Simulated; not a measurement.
Neutral argon, 18 electrons, occupied as [Ar].

All-electron calculation, scalar-relativistic Kohn-Sham, r2SCAN, spin-polarised, spherical densities, finite nucleus; meta-GGA in the generalised Kohn-Sham scheme; Fermi nuclear charge, rms radius 3.4274 fm. Program: a radial shooting solver on a logarithmic mesh with Libxc functionals.

Energy parts (hartree):
part                       energy
total                  -529.40910
kinetic                 532.19338
electron-nucleus      -1263.04308
Hartree                 232.44804
exchange-correlation    -31.00744

Orbitals (lengths in bohr, moments of r in powers of bohr):
orbital  occ.  eigenvalue (hartree)     <r^2>      <r>
1s          2             -115.2406  0.009893  0.08574
2s          2             -11.11958    0.2019   0.4125
2p          6              -8.57155    0.1757   0.3761
3s          2              -0.93336     2.323    1.413
3p          6              -0.39363     3.302    1.658

The highest occupied level is 3p at -10.711 eV. The density falls to 0.001 e/bohr^3 at r = 3.72 bohr. For comparison, the ionisation energy in NIST's Atomic Spectra Database is 15.760 eV (measured). In exact Kohn-Sham theory the highest level is minus the ionisation energy, but local and semilocal functionals leave it too shallow, through self-interaction and a potential that decays too fast; potentials with the right tail come closer. The electron density at the nucleus is 4347 e/bohr^3 (large components only).

The calculation behind this needed 0.13 s on one thread (processor not recorded).
